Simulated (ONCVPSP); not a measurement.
## Plane-wave convergence, ONCV potential for Al (Z = 13)

ONCVPSP 4.0.1 input, shortened (lines: element, Z, core and valence counts, functional; n l f; lmax; l rc ep ncon nbas qcut; lloc lpopt rc5 dvloc0; l nproj debl; icmod fcfact rcfact), LDA (Perdew-Wang 92), scalar-relativistic:

```
  Al 13.00    3    2  -001012      upf
    1    0    2.00
    2    0    2.00
    2    1    6.00
    3    0    2.00
    3    1    1.00
    2
    0    2.00    0.00    4    7    3.80
    1    2.85    0.00    3    7    3.30
    2    2.95    0.04    3    7    3.00
    4    1    1.30    2.00
    0    3    1.10
    1    2    2.70
    2    2    2.50
    3    2.75    1.65
```

Question: For each optimised wave give the share of its norm inside rc, the residual kinetic energy above qcut (Ha) and the cutoffs (Ha) for errors of 10, 1, 0.1 and 0.01 mHa per electron.

Answer:

```
         wave  norm inside rc  residual KE  10 mHa  1 mHa  0.1 mHa     0.01 mHa
           3s           0.332      2.0e-04     3.6    5.8      9.2         25.5
s projector 2           0.237      5.5e-04     4.9    6.8     22.5         42.1
s projector 3           0.127      3.0e-03     6.2    8.3     21.7         56.9
           3p           0.407      8.3e-07     1.3    2.2      2.9          3.7
p projector 2           0.221      3.0e-03     4.3    7.5     23.8         37.7
d projector 1           0.035      2.6e-05     0.7    2.1      3.6          7.3
d projector 2           0.258      2.8e-01    16.2   30.9     58.7  not reached
```

The occupied waves need 5.8 Ha and 9.2 Ha for 1 and 0.1 mHa. The cutoffs count occupied waves only; projector 2 of the d channel, the hardest unoccupied one, needs 31 Ha at the loose tolerance. Note: ghosts flagged at negative energy: s at -84.8 eV; GHOST(+) flagged for d at 69.5 eV. A true bound ghost makes a file unfit for plane-wave use.

The ONCVPSP run behind this took 2.9 s of wall time on one thread (processor not recorded).
